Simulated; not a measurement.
**Telling isomers of C2H8GeO+ apart by their spectra**

These gas-phase data were calculated for one isomer of C2H8GeO+ at PBE0-D3(BJ)/def2-SVP (harmonic, unscaled wavenumbers; equilibrium rotational constants with average atomic masses):

```
rotational constants            : 6.021, 3.215, 2.372 GHz
all wavenumbers above 1500 cm⁻¹ : 3864, 3770, 3175, 3153, 3144, 3077, 3061, 2097, 1612
```

Candidates:

(1) the doublet with the links of `[CH3][Ge]([CH3])[OH2+]`
(2) the doublet with the links of `C[CH2][GeH][OH2+]`

Question: Assign the data to one candidate and say why.

Answer: Candidate (2). The band at 2097 cm⁻¹ lies where the Ge–H stretch is expected; (1) has no mode between 1900 and 2250 cm⁻¹.

The same quantities for all candidates:

```
     rotational constants (GHz)                           wavenumbers above 1500 cm⁻¹  E above the lowest, PBE0-D3(BJ)/def2-SVP (kcal/mol)
(1)          4.825, 4.459, 2.87  3866, 3773, 3198, 3198, 3177, 3175, 3060, 3058, 1615                                                  0.0
(2)         6.021, 3.215, 2.372  3864, 3770, 3175, 3153, 3144, 3077, 3061, 2097, 1612                                                 12.5
```

Each candidate is one conformer. Open shells are spin-unrestricted. Programs: an electronic-structure code.

Timing: 4 timed runs behind this (inputs of 12 atoms) took 38 s to 3.8 min of wall time each, on 2 threads of Arm Neoverse V1. Launch command: `dft run input.yaml --threads 2 --pin off --max-ram 4350MiB --events-out events.jsonl --progress --plain --runs-dir runs`. The hosts were shared with other jobs. The program was a development build.
